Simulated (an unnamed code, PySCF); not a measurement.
System: CCl, net charge 0, doublet state. SMILES: [C]Cl
Structure (B3LYP-D3(BJ)/def2-TZVP (unnamed code) minimum search):
```
C
Cl 1 1.6564
```
Charge 0, spin multiplicity 2.

M06-2X/6-31G* (5d) beside other levels, property by property. Conventions: each state is the SCF solution reached for its charge and spin; valence correlation only; non-relativistic; no spin-orbit coupling; atomisation electronic, to ground-state atoms; open shells spin-unrestricted; 6-31G* and kin with 6d, 5d where marked. CBS marks a two-point X^-3 extrapolation of the correlation energy; Hartree-Fock from the larger set (for Q and 5 zeta extrapolated as (X+1)exp(-9√X)). Ab initio and DFT rows: single points at B3LYP-D3(BJ) geometries (unnamed code), with unscaled harmonic terms from B3LYP/6-31G* at its own minima, enthalpies of formation by atomisation with measured atoms. Sets without +, aug- or the D of def2-TZVPD hold no diffuse functions, which anions need.

Coupled cluster (unnamed code) is a level with limits of its own, used here on species with T1 under 0.025 (0.045 for open shells) and stable references: (a) CCSD(T)/CBS(aug-cc-pV(T+d)Z,aug-cc-pV(Q+d)Z); (b) CCSD(T)/CBS(cc-pV(Q+d)Z,cc-pV(5+d)Z).

```tsv
property	M06-2X/6-31G* (5d) (PySCF)	MP2/6-31G* (unnamed code)	wB97M-V/def2-TZVPD (unnamed code)	wB97X-V/def2-TZVPD (unnamed code)	to compare with
enthalpy of formation at 298 K (kcal/mol)	107.8	116.8	101.7	102.4	103.2 coupled cluster (b)
atomisation energy (kcal/mol)	92.7	83.7	98.9	98.1	97.3 coupled cluster (b)
vertical electron affinity to the triplet (eV)	0.20	-0.14	0.82	0.85	0.93 coupled cluster (a)
```

As the rows show:
- enthalpy of formation at 298 K: M06-2X/6-31G* (5d) lies 4.6 kcal/mol above coupled cluster.
- atomisation energy: M06-2X/6-31G* (5d) lies 4.6 kcal/mol below coupled cluster.
- vertical electron affinity to the triplet: M06-2X/6-31G* (5d) lies 0.73 eV below coupled cluster.

The properties are those with a value to compare with, at most eight drawn at random. No case is left out for the size of its miss. Left out are saddle points of the reference geometry, anions that the best level run finds unbound, excited spin states, species near biochemistry, cases with under five habitual levels, runs that failed or whose electronic state is in doubt, and table entries that another table contradicts.
